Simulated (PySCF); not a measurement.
MgF, SMILES [F][Mg+], charge +1. Atoms are numbered in the order given.

```xyz
2

Mg     0.0000     0.0000    -0.7286
F      0.0000     0.0000     0.9715
```
Charge +1, spin multiplicity 1.

Coordinates come from a PBE0-D3(BJ)/def2-TZVPD optimisation. The multiplicity is an assumed one; other spin states were not compared.

These are M06-2X/def2-TZVPD (PySCF) values and carry that method's errors.

Mulliken values depend strongly on the basis, most of all with diffuse functions as here. ESP charges are fitted to the potential on shells at 1.4 to 2.0 van der Waals radii. Atomic charges (e):

```tsv
atom	IAO	ESP fit	meta-Löwdin	Mulliken
Mg1	1.85	[?]	1.82	1.68
F2	-0.85	[?]	-0.82	-0.68
```

Question: Complete the blanks. (Estimate from the structure and the level; the computed values follow.)

Answer: 
- Mg1, ESP fit: 1.69
- F2, ESP fit: -0.69
